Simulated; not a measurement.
All-electron atom: the curium ion Cm2+ in [Rn] 5f8.

All-electron calculation, Dirac Kohn-Sham, relativistic LDA (MacDonald-Vosko exchange, VWN5 correlation), spin-unpolarised, spherical densities, finite nucleus; open shells fill j = l - 1/2 first; Fermi nuclear charge, rms radius 5.8153 fm. Program: a radial shooting solver on a logarithmic mesh with Libxc functionals.

Energy parts (hartree):
part                       energy
total                 -31244.3378
kinetic                38939.2220
electron-nucleus      -81317.7902
Hartree                11556.7293
exchange-correlation    -422.4990

Orbitals (lengths in bohr, moments of r in powers of bohr):
[
 {"orbital": "1s1/2", "occ.": "2", "eigenvalue (hartree)": "-4679.532", "<r>": "0.01288"},
 {"orbital": "2s1/2", "occ.": "2", "eigenvalue (hartree)": "-889.5387", "<r>": "0.05317"},
 {"orbital": "2p1/2", "occ.": "2", "eigenvalue (hartree)": "-860.3627", "<r>": "0.04278"},
 {"orbital": "2p3/2", "occ.": "4", "eigenvalue (hartree)": "-689.0767", "<r>": "0.05350"},
 {"orbital": "3s1/2", "occ.": "2", "eigenvalue (hartree)": "-228.1185", "<r>": "0.1386"},
 {"orbital": "3p1/2", "occ.": "2", "eigenvalue (hartree)": "-214.5580", "<r>": "0.1297"},
 {"orbital": "3p3/2", "occ.": "4", "eigenvalue (hartree)": "-174.5939", "<r>": "0.1490"},
 {"orbital": "3d3/2", "occ.": "4", "eigenvalue (hartree)": "-153.0287", "<r>": "0.1280"},
 {"orbital": "3d5/2", "occ.": "6", "eigenvalue (hartree)": "-145.0637", "<r>": "0.1336"},
 {"orbital": "4s1/2", "occ.": "2", "eigenvalue (hartree)": "-59.85502", "<r>": "0.2998"},
 {"orbital": "4p1/2", "occ.": "2", "eigenvalue (hartree)": "-53.60623", "<r>": "0.2971"},
 {"orbital": "4p3/2", "occ.": "4", "eigenvalue (hartree)": "-42.94568", "<r>": "0.3346"},
 {"orbital": "4d3/2", "occ.": "4", "eigenvalue (hartree)": "-32.96924", "<r>": "0.3293"},
 {"orbital": "4d5/2", "occ.": "6", "eigenvalue (hartree)": "-31.02479", "<r>": "0.3402"},
 {"orbital": "4f5/2", "occ.": "6", "eigenvalue (hartree)": "-17.81862", "<r>": "0.3252"},
 {"orbital": "4f7/2", "occ.": "8", "eigenvalue (hartree)": "-17.29119", "<r>": "0.3305"},
 {"orbital": "5s1/2", "occ.": "2", "eigenvalue (hartree)": "-13.88560", "<r>": "0.6157"},
 {"orbital": "5p1/2", "occ.": "2", "eigenvalue (hartree)": "-11.36306", "<r>": "0.6367"},
 {"orbital": "5p3/2", "occ.": "4", "eigenvalue (hartree)": "-8.69291", "<r>": "0.7168"},
 {"orbital": "5d3/2", "occ.": "4", "eigenvalue (hartree)": "-4.98102", "<r>": "0.7923"},
 {"orbital": "5d5/2", "occ.": "6", "eigenvalue (hartree)": "-4.58150", "<r>": "0.8205"},
 {"orbital": "5f5/2", "occ.": "6", "eigenvalue (hartree)": "-0.64442", "<r>": "1.256"},
 {"orbital": "5f7/2", "occ.": "2", "eigenvalue (hartree)": "-0.59617", "<r>": "1.301"},
 {"orbital": "6s1/2", "occ.": "2", "eigenvalue (hartree)": "-2.41786", "<r>": "1.365"},
 {"orbital": "6p1/2", "occ.": "2", "eigenvalue (hartree)": "-1.68288", "<r>": "1.525"},
 {"orbital": "6p3/2", "occ.": "4", "eigenvalue (hartree)": "-1.26797", "<r>": "1.782"},
 {"orbital": "6d3/2", "occ.": "0", "eigenvalue (hartree)": "-0.50628", "<r>": "2.635"},
 {"orbital": "6d5/2", "occ.": "0", "eigenvalue (hartree)": "-0.47967", "<r>": "2.755"},
 {"orbital": "7s1/2", "occ.": "0", "eigenvalue (hartree)": "-0.55147", "<r>": "3.361"}
]

The highest occupied level is 5f7/2 at -16.223 eV. The electron density at the nucleus is 8.509e+06 e/bohr^3. The density falls to 0.001 e/bohr^3 at r = 3.67 bohr.

Time and hardware: the run behind this took 0.29 s of wall time on one thread (processor not recorded).
